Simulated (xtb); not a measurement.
xtb input (GFN2-xTB):

```bash
xtb mol.xyz --gfn 2 --ohess tight --chrg -1 --uhf 0
```
mol.xyz:
```
14

C     -1.17729828    -0.54956091    -1.63057824
Si     0.10018502    -0.16286879    -0.18849713
C      1.70395022     0.15545895    -1.10267179
P      0.07211953    -1.76005151     1.24484483
P     -0.48210388     1.97261307     0.35504202
H     -1.16152096     0.26634710    -2.39146953
H     -2.19824907    -0.65419436    -1.16728190
H     -0.96227538    -1.48225402    -2.10200639
H      2.07246161    -0.71993021    -1.66611727
H      2.53103034     0.49316600    -0.43133717
H      1.59959802     1.01840761    -1.88709602
H      1.20463827    -1.20498238     1.94353282
H     -1.56415652     1.61168528     1.27531512
H      0.44966420     2.10649349     1.37932500
```

End of the output:

```
optimized geometry written to: xtbopt.xyz

           -------------------------------------------------
          | TOTAL ENERGY              -15.822246411239 Eh   |
          | TOTAL ENTHALPY            -15.710985797507 Eh   |
          | TOTAL FREE ENERGY         -15.758842960131 Eh   |
          | GRADIENT NORM               0.000247277533 Eh/α |
          | HOMO-LUMO GAP               2.668234661337 eV   |
           -------------------------------------------------

------------------------------------------------------------------------
------------------------------------------------------------------------
 total:
 SCF:
 ANC optimizer:
 analytical hessian:
```
